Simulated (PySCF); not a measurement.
GeFCl2Br, SMILES [F][Ge]([Cl])([Cl])[Br]. Geometry: PBE-D3(BJ)/def2-SVP.

Method: PBE-D3(BJ)/def2-SVP in PySCF.

Harmonic wavenumbers (cm⁻¹): 105, 116, 150, 187, 199, 306, 420, 452, 709. Rotational constants (GHz): 1.579, 0.9724, 0.7911; symmetry number 1.

Question: Work out the zero-point energy and the ideal-gas rigid-rotor harmonic-oscillator thermochemistry at 298.15 K and 1 atm.

Answer: ZPE = ½ Σ hcν = ½ × 2645 cm⁻¹ = 15.82 kJ/mol. H − E(el) = 37.00 kJ/mol. Entropy in J/(mol K): translation 177.22, rotation 125.35, vibration 70.94, total 373.52. G − E(el) = -74.37 kJ/mol. Cp = 94.93 J/(mol K). Modes under 150 cm⁻¹ make the vibrational entropy uncertain.
